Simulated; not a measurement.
A set of 12 reactions (substitution), with CCSD(T)/CBS values in kJ/mol:

```csv
reaction,ΔE
`C#CSCO` + `NCS` → `C#CSCN` + `OCS`,-11.1
`[SiH3]C1=CCO1` + H₂Te → `[TeH]C1=CCO1` + SiH₄,26.8
`C/C=C/C(F)F` + H–F → `F/C=C/C(F)F` + CH₄,48.7
`O[SiH2]C=S` + CH₃SH → `CSC=S` + `O[SiH3]`,8.3
`CBNC` + `[OH][GaH][SeH]` → `C[O][GaH][SeH]` + `BNC`,103.7
`C=C/C=C\O` + HI → `O/C=C\I` + `C=C`,21.5
`CC=S` + `[OH][SnH]([Cl])[Cl]` → `C[O][SnH]([Cl])[Cl]` + `C=S`,79.8
`OC#[C][GeH3]` + NH₃ → `NC#CO` + GeH₄,98.7
`CC=S` + `C[SiH](O)Cl` → `C[SiH](Cl)OC=S` + CH₄,8.5
`C=C[Si@@H](O)[Si@@H](O)F` + `[OH][AlH2]` → `C=C[O][AlH2]` + `O[SiH2][SiH](O)F`,70.9
`CB(O)S` + `N=CCl` → `C/N=C/Cl` + `OBS`,66.8
`[CH3][Al]([CH3])[CH2]F` + `BNC` → `BN(C)C` + `[CH3][AlH][CH2]F`,68.0
```

Computed with an electronic-structure code on PBE0-D4/def2-TZVP structures; ΔE is electronic, products minus reactants. CCSD(T)/CBS is the MP2 limit (def2-TZVPP, def2-QZVPP) plus CCSD(T) − MP2 in def2-TZVPP, frozen cores. This one scheme is used for every species. Double bonds are as drawn, so ΔE can hold a change between cis and trans. DFT in def2-TZVPP. B3LYP here is the variant with VWN-RPA as its local correlation; programs differ in this. def2 core potentials past Kr. For Ga, Ge, I, Se, Sn, Te outer-core shells are correlated without core-valence functions, which leaves a few kJ/mol of doubt a bond. Scalar relativity is left out up to krypton. Each species was taken in one conformer, which may not be the lowest.

(1) Give the mean, mean absolute and largest difference (level minus CCSD(T)/CBS, kJ/mol) for: PBE-D4, PBE0-D4, ωB97X-V, ωB97M-V, B2PLYP, PBE, PBE0, B3LYP, HF/def2-TZVPP, SCS-MP2/def2-TZVPP, CCSD/def2-TZVPP, HF/def2-QZVPP, HF/CBS(def2), CCSD/CBS(def2). (An estimate is asked.)

The largest T1 diagnostic in the set is 0.016, for `C=S` (customary mark 0.02).

CCSD(T)/CBS is a level of theory with its own doubt, and the functionals carry their triple-zeta basis error, so these figures describe this set and don't rank the functionals.

Results:

(1) The calculation gave: 
| level | mean | mean absolute | largest |
| --- | --- | --- | --- |
| PBE-D4 | -6.6 | 9.2 | -24.2 |
| PBE0-D4 | -3.5 | 7.1 | -20.6 |
| ωB97X-V | -4.6 | 6.4 | -16.6 |
| ωB97M-V | -2.2 | 4.7 | -14.6 |
| B2PLYP | -4.1 | 5.9 | -14.1 |
| PBE | -6.6 | 10.0 | -25.4 |
| PBE0 | -3.5 | 7.9 | -21.8 |
| B3LYP | -6.3 | 9.4 | -22.5 |
| HF/def2-TZVPP | -3.3 | 8.8 | -19.6 |
| SCS-MP2/def2-TZVPP | -2.2 | 3.3 | 5.0 |
| CCSD/def2-TZVPP | -0.4 | 3.1 | 6.1 |
| HF/def2-QZVPP | -3.4 | 8.9 | -19.2 |
| HF/CBS(def2) | -3.4 | 8.9 | -19.1 |
| CCSD/CBS(def2) | 0.8 | 1.4 | 3.9 |

Wall-clock times of runs on species here (2 to 14 atoms): PBE-D4/def2-TZVPP single point (45 runs), 0.2 to 6.5 s each on 2 to 4 threads, plus one NVIDIA H100 GPU for one of the runs; wB97X-V/def2-TZVPP single point (45 runs), 0.4 to 17 s each on 2 to 4 threads, plus one NVIDIA H100 GPU for one of the runs; PBE0-D4/def2-TZVP relaxation (45 runs), 0.76 to 73 s each on 2 to 4 threads, plus one NVIDIA H100 GPU for 2 of the runs; PBE0-D4/def2-TZVP vibrational analysis (40 runs), 1.2 s to 5 min each on 2 to 4 threads. They ran on various AMD EPYC, Arm Neoverse and Intel Xeon processors (where recorded). Some hosts and some GPUs were shared, and the program was a development build.
